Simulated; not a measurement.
Species: the actinium ion Ac47+. Configuration: [Kr] 4d6.

Method: Dirac Kohn-Sham, BLYP, spin-unpolarised, spherical densities, finite nucleus; open shells fill j = l - 1/2 first; Fermi nuclear charge, rms radius 5.6697 fm; computed with a radial shooting solver on a logarithmic mesh with Libxc functionals.

Energy parts (hartree):
part                       energy
total                 -24270.1928
kinetic                29496.3872
electron-nucleus      -58597.0460
Hartree                 5189.3579
exchange-correlation    -358.8920

Orbitals (lengths in bohr, moments of r in powers of bohr; r(90%) holds 90 % of the orbital's charge):
| orbital | occ. | eigenvalue (hartree) | r(90%) | <r^2> | <1/r> | small-component weight |
|---|---|---|---|---|---|---|
| 1s1/2 | 2 | -4006.942 | 0.0265 | 0.0002874 | 115.6 | 1.18e-01 |
| 2s1/2 | 2 | -807.0081 | 0.0938 | 0.004254 | 29.04 | 2.76e-02 |
| 2p1/2 | 2 | -781.0237 | 0.0815 | 0.002949 | 29.01 | 2.78e-02 |
| 2p3/2 | 4 | -661.5435 | 0.0944 | 0.004116 | 21.94 | 2.38e-02 |
| 3s1/2 | 2 | -261.8205 | 0.226 | 0.02703 | 10.71 | 9.60e-03 |
| 3p1/2 | 2 | -250.1335 | 0.218 | 0.02431 | 10.62 | 9.55e-03 |
| 3p3/2 | 4 | -222.2528 | 0.241 | 0.03013 | 8.763 | 8.43e-03 |
| 3d3/2 | 4 | -203.6410 | 0.215 | 0.02263 | 8.643 | 8.27e-03 |
| 3d5/2 | 6 | -197.8598 | 0.222 | 0.02416 | 8.258 | 7.98e-03 |
| 4s1/2 | 2 | -117.2887 | 0.444 | 0.1104 | 5.000 | 4.07e-03 |
| 4p1/2 | 2 | -112.0837 | 0.443 | 0.1082 | 4.919 | 4.00e-03 |
| 4p3/2 | 4 | -103.2525 | 0.478 | 0.1269 | 4.285 | 3.62e-03 |
| 4d3/2 | 4 | -95.09951 | 0.470 | 0.1191 | 4.160 | 3.46e-03 |
| 4d5/2 | 2 | -93.28640 | 0.480 | 0.1242 | 4.028 | 3.37e-03 |

The highest occupied level is 4d5/2 at -2538.5 eV. The density falls to 0.001 e/bohr^3 at r = 0.91 bohr. For comparison, the ionisation energy in NIST's Atomic Spectra Database is 2572 eV (theoretical). In exact Kohn-Sham theory the highest level is minus the ionisation energy, but local and semilocal functionals leave it too shallow, through self-interaction and a potential that decays too fast; potentials with the right tail come closer. The electron density at the nucleus is 4.848e+06 e/bohr^3. Summed over all electrons, <r^2> = 2.159 bohr^2, which gives a Langevin (diamagnetic) susceptibility term of -1.71 x 10^-6 cm^3/mol.

Beside tabulated values, note that spin-unpolarised runs miss the spin-polarisation part of the exchange energy of open shells.

Timing: the run behind this needed 0.11 s (wall time) on one thread (processor not recorded).
